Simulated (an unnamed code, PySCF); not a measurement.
Molecule: SeO$_{2}$, charge 0, multiplicity 3. 
Geometry from a B3LYP-D3(BJ)/def2-TZVP (unnamed code) optimisation:
```xyz
3

O     -1.2548     0.7275    -0.0001
Se     0.0274    -0.3827    -0.0002
O      1.1383     0.8989     0.0009
```
Charge 0, spin multiplicity 3.

Total electronic energies in hartree. Conventions: valence correlation only, UHF/UKS for unpaired electrons, spin-orbit terms neglected. The frozen core is the preceding noble-gas configuration, with the filled d and f shells of earlier blocks. Non-relativistic. FCI takes restricted orbitals. 

The UHF reference is spin-contaminated (<S^2> 0.13 over the pure value in the largest basis). In the largest basis the Hartree-Fock reference is not the lowest determinant (it is unstable), so HF and MP2 rows are strained. 

| level | program | energy (Eh) |
|---|---|---|
| HF/6-31G | unnamed code | -2549.01556 |
| BLYP-D3(BJ)/def2-TZVPD | unnamed code + dftd3 | -2551.98787 |
| revPBE/def2-TZVPD | unnamed code | -2551.71215 |
| TPSS/def2-TZVPD | PySCF | -2551.89862 |
| B3LYP/def2-TZVPD | unnamed code | -2551.96903 |
| PBE0/def2-SVP | unnamed code | -2550.99010 |
| PBE0-D3(BJ)/def2-TZVPD | unnamed code + dftd3 | -2551.49114 |
| PBE0/def2-TZVP | unnamed code | -2551.48680 |
| r2SCAN0/def2-TZVPD | unnamed code | -2551.81135 |
| M06-2X/def2-TZVPD | PySCF | -2551.88069 |
| CAM-B3LYP-D3(BJ)/def2-TZVPD | unnamed code + dftd3 | -2552.00696 |
| wB97X-V/def2-TZVPD | unnamed code | -2551.64843 |
| B2GP-PLYP-D4/def2-TZVPD | unnamed code + dftd4 | -2551.23996 |
| B2GP-PLYP/def2-TZVPD | unnamed code | -2551.23922 |
| B2PLYP-D3(BJ)/def2-TZVPD | unnamed code + dftd3 | -2551.41977 |
| B2PLYP/def2-TZVPD | unnamed code | -2551.41840 |
| RPA@PBE/cc-pVQZ | unnamed code | -2550.52911 |
| MP2/STO-3G | unnamed code | -2521.20423 |
| CCSD/STO-3G | unnamed code | -2521.22977 |
| CCSD/6-31G* | unnamed code | -2549.57529 |
| CCSD/cc-pVQZ | unnamed code | -2550.19388 |
| FCI/STO-3G | unnamed code | -2521.23312 |

Totals of different functionals don't rank their quality; only differences between species are comparable.
